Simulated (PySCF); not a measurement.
# Broadened absorption spectrum of C5H7N5

Species: C5H7N5.
SMILES with atom numbers: `[H]/[N:9]=[CH:8]\[c:7]1[nH:6][n:5][c:4](/[CH:3]=[N:2]/[CH3:1])[n:10]1` (hydrogens: H11, H12, H13 on C1; H14 on C3; H15 on N6; H16 on C8; H17 on N9)

Method used: TDDFT CAM-B3LYP/def2-SVPD, vertical, gas phase, core orbitals frozen in the response in PySCF. The structure is a single PBE0-D3(BJ)/def2-SVP conformer in the gas phase; no vibrational or solvent corrections. Torsions of this conformer, `[H]/[N:9]=[CH:8]\[c:7]1[nH:6][n:5][c:4](/[CH:3]=[N:2]/[CH3:1])[n:10]1`: N2–C3–C4–N5 0°, N6–C7–C8–N9 180°.

Computed states:

```json
{"state": "S1", "E (eV)": "4.50", "f": "0.0006"}
{"state": "S2", "E (eV)": "4.74", "f": "0.0048"}
{"state": "S3", "E (eV)": "5.53", "f": "0.347"}
{"state": "S4", "E (eV)": "5.73", "f": "0.0031"}
{"state": "S5", "E (eV)": "5.88", "f": "0.307"}
{"state": "S6", "E (eV)": "6.20", "f": "0.0000"}
```

Broadening: Gaussians 0.4 eV wide at half height, area fixed by f = 4.319×10⁻⁹ ∫ε dν̃. The width is an assumption, not a result. The curve ends short of the highest state used, and states not computed would add to its high-energy end.

Task: What does the envelope look like, and where are its maxima?

Result: 
```tsv
λ (nm)	ε (L mol⁻¹ cm⁻¹)
221.4	27199
225.6	24580
229.7	17476
233.9	9289
238.1	3752
242.3	1201
246.5	369
250.7	217
254.9	262
259.1	322
263.3	334
267.4	294
271.6	224
275.8	152
280.0	95
284.2	55
288.4	31
292.6	16
296.8	8
301.0	4
305.2	2
309.3	1
313.5	0
317.7	0
```

Maxima: 262 nm (4.73 eV), ε about 340, made up of S2 (95%) (ε in L mol⁻¹ cm⁻¹; maxima over ε = 5, shares over 10%). At its high-energy end, 5.60 eV, the curve is still rising (ε about 27000, from S3 and S5).

Task: What would ε be at 4.73 eV, the highest of these maxima, with half the width (0.2 eV)?

Result: About 638 L mol⁻¹ cm⁻¹ against 337, a factor of about 1.9; a lone state at its own centre would give exactly 2.

Task: On this curve, what absorbance would a 10⁻³ mol/L sample give at 266 nm over a 1 cm path?

Result: 266 nm is 4.661 eV, where ε is about 310 L mol⁻¹ cm⁻¹, so A = ε c l ≈ 0.31 (Beer–Lambert, with the gas-phase spectrum and the assumed width).

Task: Coming from long wavelengths, where does ε first pass 100 L mol⁻¹ cm⁻¹?

Result: At about 280 nm (4.43 eV), 0.07 eV below S1.

The TDDFT CAM-B3LYP/def2-SVPD run behind this (17 atoms in its input) took 81 s on one thread of Arm Neoverse V1, with a peak memory of 1.3 GiB. The host was shared, so the time is rough.
